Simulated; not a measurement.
Si(NMeEt)Me3 (C6H17NSi), relaxed as a singlet with RKS PBE-D4/def2-SVP, starting from the GFN2-xTB geometry. Force threshold 0.02 eV/Å.

Start:

```xyz
25

Si    0.2304    0.9091    0.1674
N     0.1943   -0.7949    0.4897
C     1.3812   -1.5856    0.2607
C    -1.0294   -1.5624    0.4586
C    -1.4886   -1.9595   -0.9452
H     1.3824   -2.4519    0.9276
H     1.4563   -1.9474   -0.7717
H     2.2603   -0.9844    0.4738
H    -0.8827   -2.4683    1.0591
H    -1.8112   -0.9679    0.9322
H    -2.4186   -2.5200   -0.8889
H    -1.6499   -1.0686   -1.5466
H    -0.7423   -2.5789   -1.4357
C    -1.4394    1.6609    0.6831
H    -1.3946    2.7434    0.6249
H    -1.6984    1.3998    1.7037
H    -2.2488    1.3351    0.0384
C     0.5765    1.3563   -1.6648
H     0.7044    2.4263   -1.7978
H    -0.2294    1.0413   -2.3221
H     1.4862    0.8759   -2.0148
C     1.6249    1.6634    1.2288
H     2.6074    1.4245    0.8345
H     1.5851    1.3086    2.2537
H     1.5441    2.7451    1.2512
```

| step | energy (eV) | largest force component (eV/Å) | SCF passes |
| --- | --- | --- | --- |
| 1 | -15845.3335 | 1.049 | 19 |
| 2 | -15845.5155 | 0.555 | 19 |
| 3 | -15845.5357 | 0.179 | 20 |
| 4 | -15845.5366 | 0.174 | 18 |
| 5 | -15845.5381 | 0.044 | 20 |
| 6 | -15845.5383 | 0.009 | 20 |

Force components are those of the run's own axes.

End:

```csv
atom,x (Å),y (Å),z (Å)
Si1,0.2449,0.9421,0.1858
N2,0.1949,-0.8032,0.4604
C3,1.3932,-1.5933,0.2491
C4,-1.0459,-1.5649,0.4265
C5,-1.5214,-1.9923,-0.9705
H6,1.4568,-2.4274,0.9879
H7,1.4689,-2.0556,-0.7672
H8,2.3013,-0.9712,0.3861
H9,-0.9181,-2.4746,1.0614
H10,-1.8469,-0.9714,0.9159
H11,-2.4405,-2.6116,-0.9087
H12,-1.7495,-1.1083,-1.6019
H13,-0.7519,-2.5911,-1.4997
C14,-1.4189,1.6718,0.7052
H15,-1.3813,2.7774,0.6190
H16,-1.6632,1.4232,1.7582
H17,-2.2520,1.3187,0.0637
C18,0.5798,1.3774,-1.6320
H19,0.6703,2.4742,-1.7804
H20,-0.2363,1.0106,-2.2882
H21,1.5251,0.9139,-1.9839
C22,1.6301,1.6893,1.2377
H23,2.6337,1.3295,0.9309
H24,1.4923,1.4423,2.3099
H25,1.6346,2.7945,1.1348
```

By distances, no bond broke or formed. The bond that changes most is Si1–N2, from 1.73 to 1.77 Å (atoms count from 1).

No frequencies were taken in this run, so the end may be a saddle point.

It took 30 s on 4 threads of Intel Xeon on a shared host.
